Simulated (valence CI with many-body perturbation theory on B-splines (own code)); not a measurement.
## No81+ in three bases

Computed by relativistic CI+MBPT: three valence electrons over a frozen Dirac-Fock core [Ar], a basis of 7 s, 7 p, 8 d, 6 f, 4 g, 1 h functions for each j, with the one-electron correlation potential Σ1 (screened to all orders), the two-electron term Σ2, the three-electron term Σ3, Breit, model QED; selected single and double excitations, second order for the rest, scaled by the run's own slope (own B-spline code, finite nucleus).

The last digits are not significant, and no measured levels were compared; by estimate large intervals hold to a few tenths of a per cent, small ones and those within an open d or f shell to about a per cent. The list stops below the first excitations out of the core. Only levels of the ground parity were solved; by the run's estimate the other parity begins above the list, which can be wrong where configurations are misplaced.

The reference run has the lowest level (3d3/2^3) J=3/2 and an ionisation energy of 11406.9 eV. Its largest variational space holds 3976 state functions.

Levels are named by their leading jj configuration (3d3/2^4 stands for four electrons in 3d with j = 3/2), which in mixed levels can hold well under half, so a name can repeat and another be missing.

Changed runs:
A. basis 6 s, 6 p, 5 d, 5 f, 1 g
B. basis 5 s, 5 p, 4 d, 4 f

Excitation energies of the reference run in cm⁻¹, and shifts in cm⁻¹:

```csv
Level,Reference,A,B
(3d3/2^2 3d5/2) J=5/2,2572650,-246,-468
(3d3/2^2 3d5/2) J=3/2,2644630,-168,-190
(3d3/2^2 3d5/2) J=9/2,2667560,+100,+296
(3d3/2^2 3d5/2) J=7/2,2688240,+50,+172
(3d3/2^2 3d5/2) J=1/2,2709160,-18,+138
Ionisation energy (eV),11406.9,-0.067,-0.11
```

Time and hardware: 3 timed runs behind this needed 12 to 15 s of wall time each, on one thread of Arm Neoverse V2. The hosts were shared with other jobs.
